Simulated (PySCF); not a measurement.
Rf⁸⁷⁺ (rutherfordium, charge +87) across methods

[Ne] 3s2 3p5, 2P determinant. Computed with PySCF 2.14 in an even-tempered Gaussian basis (16 s from 34 bohr⁻², ratio 2.5; 13 p from 44 bohr⁻², ratio 2.5; 4 d from 170 bohr⁻², ratio 2.7; 4 f from 260 bohr⁻², ratio 2.7), with scalar relativity by spin-free X2C-1e.

```tsv
method	E (hartree)	mean ε 3s β (eV)	mean ε 3p α (eV)	mean ε 3p β (eV)	Σ⟨r²⟩ (bohr²)	⟨S²⟩
LDA	-28073.83	-15394.9	-13657.8	-13641.5	0.1338	0.750
UHF	-28088.74597	-15525.4	-13757.6	-13737.7	0.1337	0.750
r2SCAN	-28094.33	-15416.0	-13671.8	-13653.7	0.1337	0.750
PBE0	-28094.64	-15435.1	-13686.6	-13669.6	0.1337	0.750
PBE	-28096.35	-15404.2	-13662.3	-13646.2	0.1337	0.750
revPBE	-28097.90	-15404.9	-13662.6	-13646.5	0.1337	0.750
```

Problem. Estimate the same row for PW91.

Solution. E (hartree) = -28097.80; mean ε 3s β (eV) = -15405.2; mean ε 3p α (eV) = -13663.2; mean ε 3p β (eV) = -13647.3; Σ⟨r²⟩ (bohr²) = 0.1337; ⟨S²⟩ = 0.750.

Spin-orbit coupling, absent here, splits the open shell strongly.
